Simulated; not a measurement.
Computed with an electronic-structure code on PBE0-D4/def2-TZVP structures; ΔE is electronic, products minus reactants. CCSD(T)/CBS adds triple-zeta CCSD(T) − MP2 to the extrapolated MP2 energy (def2 sets, frozen cores). This one scheme is used for every species. Functionals use def2-TZVPP. B3LYP here is the variant with VWN-RPA as its local correlation; programs differ in this. For Br outer-core shells are correlated without core-valence functions, which leaves a few kJ/mol of doubt a bond. Scalar relativity is left out up to krypton. Each species was taken in one conformer, which may not be the lowest.

Reaction (ligand exchange at a B–C bond): `CCB(S)Br` + NH₃ → `NB(S)Br` + `CC`

```
             level  ΔE (kJ/mol)  difference from CCSD(T)/CBS
            PBE-D4       -103.6                         -1.8
         r2SCAN-D4       -108.2                         -6.4
           PBE0-D4       -106.1                         -4.3
          B3LYP-D4       -110.1                         -8.3
           ωB97X-V       -108.2                         -6.4
           ωB97M-V       -107.9                         -6.1
            B2PLYP       -111.9                        -10.1
               PBE       -107.6                         -5.8
            r2SCAN       -109.6                         -7.8
              PBE0       -109.9                         -8.1
             B3LYP       -116.3                        -14.5
     HF/def2-TZVPP       -122.2                        -20.4
    MP2/def2-TZVPP       -103.8                         -2.0
SCS-MP2/def2-TZVPP       -107.0                         -5.2
   CCSD/def2-TZVPP       -106.3                         -4.5
CCSD(T)/def2-TZVPP       -103.6                         -1.8
     HF/def2-QZVPP       -122.0                        -20.2
    MP2/def2-QZVPP       -102.6                         -0.8
SCS-MP2/def2-QZVPP       -106.1                         -4.3
      HF/CBS(def2)       -121.9                        -20.1
     MP2/CBS(def2)       -101.9                         -0.1
    CCSD/CBS(def2)       -104.5                         -2.7
       CCSD(T)/CBS       -101.8                            0
```

Largest T1 diagnostic among the species: 0.011.

The D4 term adds +6.2 kJ/mol with B3LYP and +3.8 kJ/mol with PBE0; it sums over pairs of atoms, weighted by their polarisabilities, and B3LYP, whose exchange is more repulsive, gets the larger term. In def2-TZVPP, CCSD(T) changes the Hartree–Fock value by +18.6 kJ/mol (the triples alone add +2.7 kJ/mol) and MP2 changes it by +18.4 kJ/mol.

CCSD(T)/CBS has its own doubt, a few kJ/mol and more with outer-core shells, so smaller differences from it don't rank the levels.

Wall-clock times of runs on species here (4 to 11 atoms): B97M-V/def2-TZVPP single point (3 runs), 1.2 to 14 s each on 2 to 4 threads; PBE0-D4/def2-TZVPP single point (4 runs), 0.46 to 4.5 s each on 2 to 4 threads; r2SCAN-D4/def2-TZVPP single point (4 runs), 1.1 to 7 s each on 2 to 4 threads; wB97M-V/def2-TZVPP single point (4 runs), 1.9 to 16 s each on 2 to 4 threads; PBE0-D4/def2-TZVP relaxation (4 runs), 2.4 to 47 s each on 2 to 4 threads; MP2/def2-QZVPP single point, 35 s on 4 threads. They ran on AMD EPYC 7R13 or Arm Neoverse V1 (where recorded). Some hosts were shared, so the times are rough. The program was a development build.
